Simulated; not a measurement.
Start from `C[SiH]([SiH3])CF` and change one atom or group to get `C[SiH2]CF`.

PBE0-D4/def2-TZVP geometries, multiplicity 1. Each molecule was computed in one conformer, which needn't be the lowest.

```csv
property,`C[SiH]([SiH3])CF`
HOMO energy (ωB97M-V/def2-TZVPP) / eV,-10.02
HOMO energy (PBE0/def2-TZVPP) / eV,-7.96
HOMO energy (B3LYP/def2-TZVPP) / eV,-7.78
HOMO energy (PBE/def2-TZVPP) / eV,-6.76
size of the dipole moment (ωB97M-V/def2-TZVPP) / D,1.60
HOMO–LUMO gap (ωB97M-V/def2-TZVPP) / eV,11.90
```

Give the same properties after the change, and the shifts. (An estimate is asked.)

The calculation gave: 
| property | `C[SiH2]CF` | shift |
| --- | --- | --- |
| HOMO energy (ωB97M-V/def2-TZVPP) / eV | -10.76 | -0.74 |
| HOMO energy (PBE0/def2-TZVPP) / eV | -8.45 | -0.49 |
| HOMO energy (B3LYP/def2-TZVPP) / eV | -8.24 | -0.46 |
| HOMO energy (PBE/def2-TZVPP) / eV | -6.94 | -0.18 |
| size of the dipole moment (ωB97M-V/def2-TZVPP) / D | 1.45 | -0.15 |
| HOMO–LUMO gap (ωB97M-V/def2-TZVPP) / eV | 12.99 | 1.09 |

With PBE0 the HOMO falls by 0.49 eV and the LUMO rises by 0.50 eV, so the gap widens by about 0.99 eV. PBE moves the HOMO by -0.18 eV and ωB97M-V by -0.74 eV. Dipoles are sizes alone; their direction can turn.

B3LYP here is the variant with VWN-RPA as its local correlation; programs differ in this.

Positive LUMOs are unbound, so they and the gaps depend on the basis.

Wall-clock times of runs on species here (11 to 14 atoms): PBE0-D4/def2-TZVPP single point (2 runs), 1.5 to 3.8 s each on 2 to 4 threads; wB97M-V/def2-TZVPP single point (2 runs), 5 to 18 s each on 2 to 4 threads; PBE0-D4/def2-TZVP relaxation (2 runs), 17 to 26 s each on 2 to 4 threads; PBE0-D4/def2-TZVP vibrational analysis, 3.1 min on 2 threads. They ran on AMD EPYC 9R45 or Arm Neoverse V1. The hosts were shared, and the program was a development build.
